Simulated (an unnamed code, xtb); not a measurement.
One start relaxed at several levels (xtb for GFN2-xTB, else the unnamed code in def2-TZVP; the unnamed code runs restricted): [TiF3]+ (intended: SMILES [F][Ti+]([F])[F]), positions of Ti1 and F2 exchanged.

```xyz
4

Ti     0.9049    -1.1819     0.4989
F     -0.0272     0.2140     0.4118
F     -1.5444    -0.2354    -0.1543
F      0.6668     1.2033    -0.7563
```
Charge +1, spin multiplicity 1.

Bonds are judged by distance (1.2 times the sum of covalent radii, 1.32 for bridging hydrogen, 1.5 where pieces are held stiffly; atoms across a flat four-ring of two O, N, S or halogen bridges, and doubly bridged s-block atoms, are not joined).

```tsv
level	first stationary point	lowering from it (kcal/mol)	final structure	point group	F–Ti bonds (Å)	lowest mode (cm⁻¹)	rough cost (core-s, shared machine)
GFN2-xTB	minimum	0.0	same bonds	C3v	1.681	173	-
PBE	minimum	0.0	same bonds	C3v	1.708	161	80
B3LYP (VWN5)	minimum	0.0	same bonds	C3v	…	…	100
```

Task: Estimate the withheld B3LYP (VWN5) entries.

Result: 
- B3LYP (VWN5), F–Ti bonds (Å): 1.700
- B3LYP (VWN5), lowest mode (cm⁻¹): 151

GFN2-xTB: The atoms move far (RMSD 0.90 Å from the start) as Ti returns to the centre, and the energy falls by 235 kcal/mol on the way to the minimum.
